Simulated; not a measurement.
Reaction (substitution at a C–C bond): `CC[SiH2]F` + H₂S → `F[SiH2]CS` + CH₄

Computed with an electronic-structure code on PBE0-D4/def2-TZVP structures; ΔE is electronic, products minus reactants. CCSD(T)/CBS adds triple-zeta CCSD(T) − MP2 to the extrapolated MP2 energy (def2 sets, frozen cores). This one scheme is used for every species. Functionals use def2-TZVPP. B3LYP here is the variant with VWN-RPA as its local correlation; programs differ in this. HSE06 is defined as in plane-wave codes. One conformer a species, not always the lowest.

```json
{"level": "LDA (SPW92)", "ΔE (kJ/mol)": "0.5", "difference from CCSD(T)/CBS": "0.1"}
{"level": "PBE-D4", "ΔE (kJ/mol)": "-3.3", "difference from CCSD(T)/CBS": "-3.7"}
{"level": "revPBE-D4", "ΔE (kJ/mol)": "-3.9", "difference from CCSD(T)/CBS": "-4.3"}
{"level": "BLYP-D4", "ΔE (kJ/mol)": "-4.3", "difference from CCSD(T)/CBS": "-4.7"}
{"level": "B97M-V", "ΔE (kJ/mol)": "-0.7", "difference from CCSD(T)/CBS": "-1.1"}
{"level": "r2SCANh-D4", "ΔE (kJ/mol)": "-1.8", "difference from CCSD(T)/CBS": "-2.2"}
{"level": "r2SCAN0-D4", "ΔE (kJ/mol)": "-0.7", "difference from CCSD(T)/CBS": "-1.1"}
{"level": "HSE06-D4", "ΔE (kJ/mol)": "-0.9", "difference from CCSD(T)/CBS": "-1.3"}
{"level": "BHLYP-D4", "ΔE (kJ/mol)": "-0.1", "difference from CCSD(T)/CBS": "-0.5"}
{"level": "CAM-B3LYP-D4", "ΔE (kJ/mol)": "1.6", "difference from CCSD(T)/CBS": "1.2"}
{"level": "ωB97X-V", "ΔE (kJ/mol)": "1.1", "difference from CCSD(T)/CBS": "0.7"}
{"level": "B2PLYP", "ΔE (kJ/mol)": "0.0", "difference from CCSD(T)/CBS": "-0.4"}
{"level": "PBE-QIDH", "ΔE (kJ/mol)": "0.9", "difference from CCSD(T)/CBS": "0.5"}
{"level": "PBE", "ΔE (kJ/mol)": "-2.1", "difference from CCSD(T)/CBS": "-2.5"}
{"level": "revPBE", "ΔE (kJ/mol)": "-2.1", "difference from CCSD(T)/CBS": "-2.5"}
{"level": "BLYP", "ΔE (kJ/mol)": "-1.5", "difference from CCSD(T)/CBS": "-1.9"}
{"level": "r2SCAN", "ΔE (kJ/mol)": "-2.5", "difference from CCSD(T)/CBS": "-2.9"}
{"level": "PBE0", "ΔE (kJ/mol)": "0.4", "difference from CCSD(T)/CBS": "0.0"}
{"level": "B3LYP", "ΔE (kJ/mol)": "0.4", "difference from CCSD(T)/CBS": "0.0"}
{"level": "r2SCANh", "ΔE (kJ/mol)": "-1.7", "difference from CCSD(T)/CBS": "-2.1"}
{"level": "r2SCAN0", "ΔE (kJ/mol)": "-0.5", "difference from CCSD(T)/CBS": "-0.9"}
{"level": "HSE06", "ΔE (kJ/mol)": "0.2", "difference from CCSD(T)/CBS": "-0.2"}
{"level": "BHLYP", "ΔE (kJ/mol)": "2.7", "difference from CCSD(T)/CBS": "2.3"}
{"level": "CAM-B3LYP", "ΔE (kJ/mol)": "2.9", "difference from CCSD(T)/CBS": "2.5"}
{"level": "LC-ωPBE", "ΔE (kJ/mol)": "3.0", "difference from CCSD(T)/CBS": "2.6"}
{"level": "RPA@PBE/def2-TZVPP", "ΔE (kJ/mol)": "4.6", "difference from CCSD(T)/CBS": "4.2"}
{"level": "HF/def2-SVP", "ΔE (kJ/mol)": "13.7", "difference from CCSD(T)/CBS": "13.3"}
{"level": "MP2/def2-SVP", "ΔE (kJ/mol)": "9.5", "difference from CCSD(T)/CBS": "9.1"}
{"level": "CCSD/def2-SVP", "ΔE (kJ/mol)": "12.9", "difference from CCSD(T)/CBS": "12.5"}
{"level": "CCSD(T)/def2-SVP", "ΔE (kJ/mol)": "11.6", "difference from CCSD(T)/CBS": "11.2"}
{"level": "HF/def2-TZVPP", "ΔE (kJ/mol)": "6.0", "difference from CCSD(T)/CBS": "5.6"}
{"level": "MP2/def2-TZVPP", "ΔE (kJ/mol)": "0.0", "difference from CCSD(T)/CBS": "-0.4"}
{"level": "SCS-MP2/def2-TZVPP", "ΔE (kJ/mol)": "1.4", "difference from CCSD(T)/CBS": "1.0"}
{"level": "CCSD/def2-TZVPP", "ΔE (kJ/mol)": "5.0", "difference from CCSD(T)/CBS": "4.6"}
{"level": "CCSD(T)/def2-TZVPP", "ΔE (kJ/mol)": "2.9", "difference from CCSD(T)/CBS": "2.5"}
{"level": "MP2/def2-QZVPP", "ΔE (kJ/mol)": "-1.4", "difference from CCSD(T)/CBS": "-1.8"}
{"level": "SCS-MP2/def2-QZVPP", "ΔE (kJ/mol)": "0.1", "difference from CCSD(T)/CBS": "-0.3"}
{"level": "HF/CBS(def2)", "ΔE (kJ/mol)": "6.1", "difference from CCSD(T)/CBS": "5.7"}
{"level": "MP2/CBS(def2)", "ΔE (kJ/mol)": "-2.5", "difference from CCSD(T)/CBS": "-2.9"}
{"level": "CCSD/CBS(def2)", "ΔE (kJ/mol)": "2.5", "difference from CCSD(T)/CBS": "2.1"}
{"level": "CCSD(T)/CBS", "ΔE (kJ/mol)": "0.4", "difference from CCSD(T)/CBS": "0"}
```

(1) What do rigid-rotor, harmonic-oscillator terms from PBE0-D4/def2-TZVP frequencies (298.15 K, 1 bar) make of the CCSD(T)/CBS value? (An estimate is asked.)

Largest T1 diagnostic among the species: 0.011.

Answers

(1) The program gave: ΔZPE = +3.0 kJ/mol, ΔH = +3.6 kJ/mol, ΔS = -14 J/(mol·K), ΔG = +7.6 kJ/mol.

In def2-TZVPP, CCSD(T) changes the Hartree–Fock value by −3.0 kJ/mol (the triples alone add −2.1 kJ/mol) and MP2 changes it by −5.9 kJ/mol. At CCSD(T), def2-SVP lies +11.2 kJ/mol from the extrapolated value and def2-TZVPP +2.5 kJ/mol.

CCSD(T)/CBS has its own doubt, a few kJ/mol and more with outer-core shells, so smaller differences from it don't rank the levels.

Wall times of runs on species here (3 to 11 atoms): BLYP-D4/def2-TZVPP single point (4 runs), 0.2 to 2.2 s each on 2 threads; CCSD(T)/def2-SVP single point (4 runs), 0.15 to 4.2 s each on 2 threads; r2SCAN0-D4/def2-TZVPP single point (4 runs), 0.5 to 5 s each on 2 threads; BHLYP-D4/def2-TZVPP single point (4 runs), 0.25 to 75 s each on 2 threads; CCSD(T)/def2-QZVPP single point (3 runs), 4.8 to 43 s each on 2 threads, plus one NVIDIA H100 GPU for one of the runs; PBE0-D4/def2-TZVP vibrational analysis (4 runs), 1.7 s to 1.8 min each on 2 threads, plus one NVIDIA H100 GPU for one of the runs. They ran on AMD EPYC 7B13 or AMD EPYC 7R13 (where recorded). Some hosts and some GPUs were shared, so the times are rough. The program was a development build.
